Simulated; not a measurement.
All-electron atom: Mc in [Rn] 5f14 6d9 7s2 7p3 6f1 (a chosen configuration; the ground configuration is not known). Calculated with a radial shooting solver on a logarithmic mesh with Libxc functionals: scalar-relativistic Kohn-Sham, PBEsol, spin-unpolarised, spherical densities, finite nucleus; Fermi nuclear charge, rms radius 6.1 fm (estimated from 0.836 A^(1/3) + 0.57 fm).

Local quantities along the radius. ELF = 1/(1 + alpha^2) is the electron localisation function; alpha = (tau - tau_W)/tau_unif compares the Pauli kinetic energy density with that of the uniform gas. tau is taken from the large components.

```
   r/bohr * ELF (the largest magnitude, 0.999, reaches the edge; | marks zero)
 0.001596 |                                                      *
 0.002325 |                                                      *
 0.003359 |                                                      *
 0.004892 |                                                    *
 0.007068 |                                           *
  0.01029 |                      *
  0.01487 |                   *
  0.02149 |                                   *
   0.0313 |                                        *
  0.04522 |                       *
  0.06586 |                         *
  0.09516 |                                     *
   0.1375 |                  *
   0.2002 |                                   *
   0.2893 |                          *
   0.4214 |                          *
   0.6088 |                               *
   0.8797 |                        *
    1.281 |                             *
    1.851 |                       *
    2.696 |                       *
    3.895 |                *
    5.673 |*
    8.197 *
    11.84 *
    17.25 |*
    24.92 *
     36.3 *
```

On this mesh the ELF has minima near r = 0.012, 0.054, 0.14, 0.35, 0.88 bohr, which separate the shells, and maxima near 0.026 (0.75), 0.095 (0.69), 0.24 (0.69), 0.51 (0.65), 1.3 (0.54), 2.7 (0.44).

Self-consistent cycle (total energy in hartree, residual of the potential): 1: -50418.54339, 2e+01; 2: -50420.38035, 1e+01; 3: -50415.58534, 2e+00; 4: -50414.44679, 2e-01; 5: -50414.41968, 2e-02; 6: -50414.42766, 2e-03; 7: -50414.42799, 1e-04; 8: -50414.42809, 2e-04; 9: -50414.42806, 2e-05; 10: -50414.42806, 1e-05; 11: -50414.42806, 6e-06; 12: -50414.42806, 4e-06; 13: -50414.42806, 1e-06; 14: -50414.42806, 2e-07; 15: -50414.42806, 2e-08.

The calculation behind this needed 0.33 s on one thread of Arm Neoverse N1. The host was shared, so the time is rough.
